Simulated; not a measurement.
Reactions of H4SSeSi, SMILES `S[SiH2][SeH]`.

Calculated with an electronic-structure code (gas phase, PBE0-D4/def2-TZVP geometries, no zero-point term in ΔE). CBS: MP2 limit from def2 TZ/QZ plus the TZ coupled-cluster correction, frozen cores. Functionals use def2-TZVPP. For Se outer-core shells are correlated without core-valence functions, which leaves a few kJ/mol of doubt a bond. Scalar relativity is left out up to krypton. One conformer a species, not always the lowest.

```tsv
reaction	PBE0-D4 (kJ/mol)	B2PLYP (kJ/mol)	MP2/CBS(def2) (kJ/mol)
`S[SiH2][SeH]` + `NC#CO` → `OC#C[SeH]` + `N[SiH2]S`	-6	-22	-24
`S[SiH2][SeH]` + `CC(F)F` → `CC(F)(F)[SeH]` + `[SiH3]S`	121	118	124
`S[SiH2][SeH]` + `CN[Si](F)(Cl)OC` → `C[Se][SiH2]S` + `CN[Si](O)(F)Cl`	-55	-53	-65
`S[SiH2][SeH]` + `O[SiH](F)F` → `F[SiH](F)O[SiH2]S` + H₂Se	-40	-53	-43
`S[SiH2][SeH]` + `OCS` → `OCS[SiH2]S` + H₂Se	-16	-11	-12
`S[SiH2][SeH]` + H₂Se → `[SeH][SeH]` + `[SiH3]S`	63	59	72
`S[SiH2][SeH]` + `CCC(C)Cl` → `C[SiH](S)[SeH]` + `CC(C)Cl`	-50	-50	-53
`S[SiH2][SeH]` + `CCCC(C)=O` → `CC(=O)[SeH]` + `CCC[SiH2]S`	53	49	57
`S[SiH2][SeH]` + `[SiH3]O[SiH](Cl)Cl` → `Cl[SiH2][SeH]` + `[SiH3]O[SiH](S)Cl`	10	10	9
`S[SiH2][SeH]` + `CC(C)(C)C(=O)O` → `O=C(O)[SiH2][SeH]` + `CC(C)(C)S`	107	103	106
```

(1) Give the CCSD(T)/CBS values in the same order. (An estimate is asked.)

Largest T1 diagnostic: 0.014, for `O=C(O)[SiH2][SeH]`.

## Answers

(1) The calculation gave: -21, 120, -57, -49, -12, 67, -50, 58, 9, 105 kJ/mol.

Wall times of runs on species here (3 to 17 atoms): PBE0-D4/def2-TZVPP single point (28 runs), 0.56 to 13 s each on 2 to 4 threads, plus one NVIDIA H100 GPU for 4 of the runs; PBE0-D4/def2-TZVP vibrational analysis (17 runs), 4.5 s to 5.1 min each on 2 to 4 threads. They ran on various AMD EPYC, Arm Neoverse and Intel Xeon processors (where recorded). Some hosts and some GPUs were shared, so the times are rough. The program was a development build.
